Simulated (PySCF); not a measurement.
C5H14AlN.
Numbering: `[CH3:1][N+:2]1([CH3:3])[CH2:4][CH2:5][CH2:6][AlH2-:7]1` (hydrogens: H8, H9, H10 on C1; H11, H12, H13 on C3; H14, H15 on C4; H16, H17 on C5; H18, H19 on C6; H20, H21 on Al7)

Structure used (PBE0-D3(BJ)/def2-SVP), in Å, numbered top down from 1:
```xyz
21
C5H14AlN angstrom
C      1.0598   -0.3159   -0.9882
N      0.4827    0.3408    0.1893
C      1.5517    0.8384    1.0577
C     -0.4207   -0.5764    0.9251
C     -1.7371   -0.7582    0.1805
C     -2.3642    0.6080   -0.1277
Al    -0.8294    1.8599   -0.4276
H      1.6824    0.4003   -1.5399
H      1.6743   -1.1836   -0.6884
H      0.2641   -0.6553   -1.6630
H      1.1159    1.3731    1.9116
H      2.1838    1.5426    0.4993
H      2.1811    0.0083    1.4258
H      0.1008   -1.5324    1.1212
H     -0.6216   -0.1042    1.9006
H     -2.3841   -1.4139    0.7900
H     -1.5552   -1.3193   -0.7522
H     -2.9468    0.9557    0.7439
H     -3.0784    0.5322   -0.9630
H     -0.3179    2.1771   -1.9188
H     -0.5789    2.9936    0.6868
```

Computed with PySCF at B3LYP/def2-SVPD, non-relativistic, on one gas-phase PBE0-D3(BJ)/def2-SVP geometry that isn't relaxed in the solvent. The solvent is an IEF-PCM continuum (van der Waals radii × 1.2), and excitations are vertical TDDFT with non-equilibrium linear response and a frozen core. The model holds no explicit solvent molecules, cavitation or dispersion.

```json
{"run": "gas", "E − E(gas) (kcal/mol)": "0.00", "HOMO (eV)": "-6.57", "HOMO–LUMO gap (eV)": "6.58", "dipole (D)": "4.41", "lowest singlet (eV)": "5.82", "static polarisability (au)": "97.8"}
{"run": "P", "E − E(gas) (kcal/mol)": "-5.90", "HOMO (eV)": "-6.64", "HOMO–LUMO gap (eV)": "6.94", "dipole (D)": "5.64", "lowest singlet (eV)": "6.04", "static polarisability (au)": "128.5"}
{"run": "Q", "E − E(gas) (kcal/mol)": "-5.13", "HOMO (eV)": "-6.62", "HOMO–LUMO gap (eV)": "6.91", "dipole (D)": "5.46", "lowest singlet (eV)": "6.03", "static polarisability (au)": "123.6"}
```

The runs were made in chloroform and tetrahydrofuran. Which run belongs to which solvent?

P = tetrahydrofuran, Q = chloroform. The dielectric constants are 4.711 (chloroform), 7.426 (tetrahydrofuran), and the energy falls further as ε rises. The optical constants n² used for the excitations are 2.09, 1.97 in the same order. In this model the ground state sees the solvent through ε alone.

How constant is the ratio of the lowering to (ε − 1)/(2ε + 1)?

```
        solvent  (ε − 1)/(2ε + 1)  E − E(gas) (kcal/mol)  ratio (kcal/mol)  polarisation term (kcal/mol)
     chloroform             0.356                  -5.13             -14.4                         -5.93
tetrahydrofuran             0.405                  -5.90             -14.6                         -6.99
```

The ratio changes by +1.1 % in size from chloroform to tetrahydrofuran. The polarisation term is half the interaction of the solute with the induced surface charges.

Time and hardware: 3 timed runs behind this (TDDFT B3LYP/def2-SVPD; inputs of 21 atoms) needed 1.9 to 2.4 min of wall time each, on one thread of Intel Xeon at 2.5 GHz. The hosts were shared with other jobs, which can slow a run.
